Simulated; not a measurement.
Results of a calculation; reference values are marked as such.
Po XXIII, configuration [Kr] 4d10 4f13 5s2 5f1 (not the ground configuration). Level of theory: scalar-relativistic Kohn-Sham, PBE, spin-polarised, spherical densities, finite nucleus; open shells are filled with parallel spins first (spin-orbit coupling, left out, can overturn this in heavy ions); Fermi nuclear charge, rms radius 5.5628 fm (a radial shooting solver on a logarithmic mesh with Libxc functionals).

Local quantities along the radius. ELF = 1/(1 + alpha^2) is the electron localisation function; alpha = (tau - tau_W)/tau_unif compares the Pauli kinetic energy density with that of the uniform gas (summed over spins). tau is taken from the large components.

```
   r/bohr * ELF (the largest magnitude, 0.999, reaches the edge; | marks zero)
 0.001351 |                                                      *
 0.001773 |                                                      *
 0.002327 |                                                      *
  0.00303 |                                                      *
 0.003977 |                                                      *
 0.005221 |                                                      *
 0.006853 |                                                     *
 0.008995 |                                                   *
  0.01181 |                                             *
   0.0155 |                              *
  0.02034 |                  *
   0.0267 |                    *
  0.03505 |                                 *
  0.04563 |                                        *
   0.0599 |                                  *
  0.07862 |                   *
   0.1032 |                        *
   0.1355 |                                     *
   0.1778 |                               *
   0.2334 |               *
   0.3063 |                              *
   0.4021 |                                      *
   0.5278 |                             *
   0.6927 |             *
    0.902 |      *
    1.184 | *
    1.554 *
     2.04 *
    2.677 *
```

On this mesh the ELF has minima near r = 0.023, 0.090, 0.23 bohr, which separate the shells, and maxima near 0.046 (0.74), 0.16 (0.70), 0.40 (0.72).

Cost: the run behind this took 0.34 s on one thread (processor not recorded).
